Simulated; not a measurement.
Reactions of `[F][Mg][O][SiH3]`.

Isolated molecules relaxed with PBE0-D4/def2-TZVP; ΔE leaves out vibrations. CCSD(T)/CBS is the MP2 limit (def2-TZVPP, def2-QZVPP) plus CCSD(T) − MP2 in def2-TZVPP, frozen cores. This one scheme is used for every species. DFT in def2-TZVPP. Elements past krypton have def2 core potentials. For Cd, Mg outer-core shells are correlated without core-valence functions, which leaves a few kJ/mol of doubt a bond. Each species was taken in one conformer, which may not be the lowest.

```tsv
reaction	CCSD/CBS(def2) (kJ/mol)	B2PLYP (kJ/mol)	r2SCAN-D4 (kJ/mol)	ωB97M-V (kJ/mol)
`[F][Mg][O][SiH3]` + CH₃OH → `C[O][Mg][F]` + `O[SiH3]`	39	35	35	35
`[F][Mg][O][SiH3]` + NH₃ → `[NH2][Mg][F]` + `O[SiH3]`	102	97	97	94
`[F][Mg][O][SiH3]` + `C[CH2][Cd][OH]` → `C[CH2][Mg][F]` + `[OH][Cd][O][SiH3]`	136	133	136	128
`[F][Mg][O][SiH3]` + `S[SiH2]S` → `[SiH3]S[SiH2]S` + `[OH][Mg][F]`	62	64	53	54
```

Give the CCSD(T)/CBS values in the same order. (Best estimate.)

The calculation gave: 39, 101, 136, 57 kJ/mol.

Largest T1 diagnostic: 0.016, for `[OH][Cd][O][SiH3]`.

Wall times of runs on species here: PBE0-D4/def2-TZVP vibrational analysis (11 runs), 7.5 s to 1.8 min each. They ran on 2 to 4 threads of various AMD EPYC and Arm Neoverse processors (where recorded). Some shared hosts; development build.
